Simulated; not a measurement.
Reaction (formal exchange of groups at the As–C bond): `N[CH]([AsH2])[InH2]` + `CB1CC1` → `[AsH2]CB1CC1` + `N[CH2][InH2]`

Gas-phase electronic energies from the program, PBE0-D4/def2-TZVP geometries. CBS: MP2 limit from def2 TZ/QZ plus the TZ coupled-cluster correction, frozen cores. Elements past krypton have def2 core potentials. For As, In outer-core shells are correlated without core-valence functions, which leaves a few kJ/mol of doubt a bond. Scalar relativity is left out up to krypton. One conformer a species, not always the lowest.

`N[CH]([AsH2])[InH2]`:

Cartesian coordinates in Å:
```
N 0.277 -0.045 1.785
C 0.243 0.561 0.463
As -1.688 0.925 0.073
In 0.841 -0.553 -1.305
H 0.130 -1.045 1.740
H 1.170 0.109 2.234
H 0.697 1.552 0.512
H -2.064 -0.548 -0.120
H -1.532 1.113 -1.446
H 1.278 0.201 -2.794
H 0.648 -2.269 -1.142
```

`CB1CC1`:

```xyz
11

C    -0.639    1.501   -0.533
B    -0.103    0.135   -0.065
C     0.652   -1.158   -0.368
C     0.146   -0.865    1.062
H     0.187    2.211   -0.376
H    -0.880    1.544   -1.597
H    -1.478    1.874    0.058
H     1.727   -1.142   -0.530
H     0.165   -1.960   -0.916
H    -0.669   -1.479    1.438
H     0.892   -0.661    1.825
```

`[AsH2]CB1CC1`:

Z-matrix (Å, degrees):
```
C
B 1 1.522
As 1 2.002 2 100.5
H 1 1.091 2 116.9 3 112.9
H 1 1.090 2 116.9 3 -112.9
C 2 1.530 1 149.6 3 88.2
C 2 1.530 1 149.6 3 -88.0
H 3 1.525 1 96.3 2 -45.7
H 3 1.524 1 96.3 2 46.9
H 6 1.086 2 121.1 1 -72.8
H 6 1.087 2 119.7 1 76.1
H 7 1.086 2 121.1 1 72.8
H 7 1.087 2 119.7 1 -76.1
```

`N[CH2][InH2]`:

Z-matrix (Å, degrees):
```
C
In 1 2.170
N 1 1.458 2 110.0
H 1 1.101 2 109.4 3 -127.5
H 1 1.094 2 106.5 3 118.1
H 2 1.734 1 117.5 3 27.8
H 2 1.729 1 122.4 3 -152.3
H 3 1.014 1 111.4 2 -177.4
H 3 1.011 1 111.5 2 -58.0
```

| species | HF/def2-QZVPP energy (Eh) |
| --- | --- |
| `N[CH]([AsH2])[InH2]` | -2519.82189 |
| `CB1CC1` | -142.37704 |
| `[AsH2]CB1CC1` | -2377.19494 |
| `N[CH2][InH2]` | -285.01166 |

**Question.** Work out ΔE.

**Answer.** ΔE = (-2377.19494) + (-285.01166) − (-2519.82189) − (-142.37704) = -0.00767 Eh = -4.8 kcal/mol. CCSD(T)/CBS gives -2.2 kcal/mol.

Largest T1 diagnostic among the species: 0.013.

From PBE to PBE0 (25 % exact exchange), in def2-TZVPP and without D4, ΔE moves by −1.0 kcal/mol. In def2-TZVPP, CCSD(T) changes the Hartree–Fock value by +1.3 kcal/mol (the triples alone add +0.4 kcal/mol) and MP2 changes it by +1.4 kcal/mol.

Wall-clock times of runs on species here (9 to 13 atoms): PBE0-D4/def2-TZVPP single point (4 runs), 2.3 to 3.7 s each on 2 to 4 threads, plus one NVIDIA H100 GPU for one of the runs; MP2/def2-QZVPP single point (3 runs), 7.5 to 28 s each on 2 to 4 threads, plus one NVIDIA H100 GPU for one of the runs; CCSD(T)/def2-TZVPP single point (4 runs), 9 s to 4.4 min each on 2 to 4 threads, plus one NVIDIA H100 GPU for 2 of the runs; PBE0-D4/def2-TZVP vibrational analysis (3 runs), 93 s to 3 min each on 2 to 4 threads. They ran on AMD EPYC 7B13 or AMD EPYC 7R13. The hosts and some GPUs were shared with other jobs. The program was a development build.
